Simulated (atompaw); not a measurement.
Plane-wave convergence, PAW (atompaw) potential for actinium

atompaw 4.2.0.5 input, output lines left out:

```
Ac 89
GGA-PBE scalarrelativistic loggrid 2001 logderivrange -6 5 276
7 7 6 5 0 0
7 0 0
7 1 0
6 2 1
5 3 0
0 0 0
c
c
c
c
c
v
v
c
c
c
c
v
v
c
c
c
v
c
v
3
3.00 2.20 2.00 2.25
n
n
y
-0.15
n
y
0.95
n
custom polynom2 7 10 vanderbiltortho gaussian
bessel
2.15
3.00
2.35
2.85
3.00
3.00
3.00
1.80
```

The pseudo-atom Hamiltonian at the reference potential is diagonalised in spherical Bessel functions j_l(qr) that vanish at 20 bohr, with q² up to the cutoff. All-electron valence levels (Ry): 6s -3.9010, 7s -1.0230, 6p -2.3878, 7p -0.7081, 6d -0.9818, 5f -0.8916.

How do the lowest levels (Ry) of each channel move with the cutoff, and are there ghosts?

```
cutoff (Ry)     s #1     s #2     p #1     p #2     d #1     f #1  Σ f·Δε (mRy)
          8  -3.8995  -1.0220  -2.3802  -0.7011  -0.9698  -0.8739          60.7
         10  -3.8996  -1.0221  -2.3804  -0.7056  -0.9769  -0.8745          51.8
         12  -3.9002  -1.0223  -2.3824  -0.7067  -0.9799  -0.8794          36.0
         15  -3.9008  -1.0227  -2.3861  -0.7069  -0.9803  -0.8875          11.9
         18  -3.9010  -1.0228  -2.3873  -0.7074  -0.9808  -0.8885           3.9
         21  -3.9010  -1.0229  -2.3876  -0.7078  -0.9813  -0.8887           1.8
         25  -3.9010  -1.0230  -2.3876  -0.7078  -0.9815  -0.8903           1.4
         30  -3.9010  -1.0230  -2.3877  -0.7080  -0.9816  -0.8908           0.7
         35  -3.9010  -1.0230  -2.3878  -0.7080  -0.9817  -0.8910           0.3
         40  -3.9010  -1.0230  -2.3878  -0.7081  -0.9818  -0.8912           0.3
        400  -3.9010  -1.0230  -2.3878  -0.7081  -0.9818  -0.8916           0.0
```

Result: no extra level below or beside the all-electron valence levels (s, p, d, f tested); 10 mRy is reached at 18 Ry and 1 mRy at 30 Ry.

Timing: the atompaw run behind this took 9.3 s on one thread (processor not recorded).
